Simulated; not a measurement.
Reaction (substitution at a C–C bond): `CC(I)CI` + H–F → `FC(I)CI` + CH₄

Program: an electronic-structure code. Geometries: PBE0-D4/def2-TZVP. ΔE: electronic, gas phase. CCSD(T)/CBS is the MP2 limit (def2-TZVPP, def2-QZVPP) plus CCSD(T) − MP2 in def2-TZVPP, frozen cores. This one scheme is used for every species. DFT in def2-TZVPP. B3LYP here is the variant with VWN-RPA as its local correlation; programs differ in this. HSE06 is defined as in plane-wave codes. def2 core potentials past Kr. For I outer-core shells are correlated without core-valence functions, which leaves a few kJ/mol of doubt a bond. One conformer a species, not always the lowest.

| level | ΔE (kJ/mol) | difference from CCSD(T)/CBS |
| --- | --- | --- |
| r2SCAN-D4 | 33.1 | -25.5 |
| B97M-V | 30.7 | -27.9 |
| PBE0-D4 | 44.5 | -14.1 |
| B3LYP-D4 | 35.6 | -23.0 |
| HSE06-D4 | 44.3 | -14.3 |
| ωB97X-V | 37.5 | -21.1 |
| B3LYP | 25.1 | -33.5 |
| CAM-B3LYP | 27.3 | -31.3 |
| LC-ωPBE | 38.5 | -20.1 |
| RPA@PBE/def2-TZVPP | 48.1 | -10.5 |
| HF/def2-SVP | 27.3 | -31.3 |
| MP2/def2-QZVPP | 69.7 | 11.1 |
| SCS-MP2/def2-QZVPP | 59.3 | 0.7 |
| HF/CBS(def2) | 30.4 | -28.2 |
| MP2/CBS(def2) | 71.8 | 13.2 |
| CCSD/CBS(def2) | 56.7 | -1.9 |
| CCSD(T)/CBS | 58.6 | 0 |

Largest T1 diagnostic among the species: 0.009.

In def2-TZVPP, CCSD(T) changes the Hartree–Fock value by +23.4 kJ/mol (the triples alone add +1.9 kJ/mol) and MP2 changes it by +36.6 kJ/mol. From PBE to PBE0 (25 % exact exchange), in def2-TZVPP and without D4, ΔE moves by +8.6 kJ/mol.

CCSD(T)/CBS has its own doubt, a few kJ/mol and more with outer-core shells, so smaller differences from it don't rank the levels.

Wall times of runs on species here (2 to 11 atoms): CCSD(T)/def2-SVP single point (4 runs), 0.15 to 14 s each on 2 to 4 threads, plus one NVIDIA H100 GPU for one of the runs; PBE0-D4/def2-TZVP vibrational analysis (4 runs), 1.2 s to 2.6 min each on 2 to 4 threads, plus one NVIDIA H100 GPU for one of the runs. The processor was AMD EPYC 7R13 (where recorded). Some hosts and some GPUs were shared, and the program was a development build.
